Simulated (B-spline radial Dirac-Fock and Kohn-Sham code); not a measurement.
# Binding energies of Rn⁺ in different valence configurations

These are calculated numbers from a B-spline atomic structure program; the model is Dirac-Fock ΔSCF + Breit + QED. Correlation energy is missing from these numbers.

Reference: the tabulated ground configuration [Xe] 4f14 5d10 6s2 6p5, with 3s 4499.7 eV, 4p1/2 971.5 eV, 4d3/2 581.6 eV, 4d5/2 552.4 eV, 4f5/2 246.6 eV, 6s 36.68 eV, Kα1 83780.5 eV, Kβ1 94854.9 eV, Lα1 11724.6 eV, Lβ2 14075.5 eV.

Shifts from the reference in eV.

```csv
configuration,average energy,3s,4p1/2,4d3/2,4d5/2,4f5/2,6s,Kα1,Kβ1,Lα1,Lβ2
[Xe] 4f14 5d10 6s1 6p6,+16.86,+1.89,+1.99,+1.98,+1.98,+1.98,+2.46,-0.03,-0.04,-0.01,0.00
```
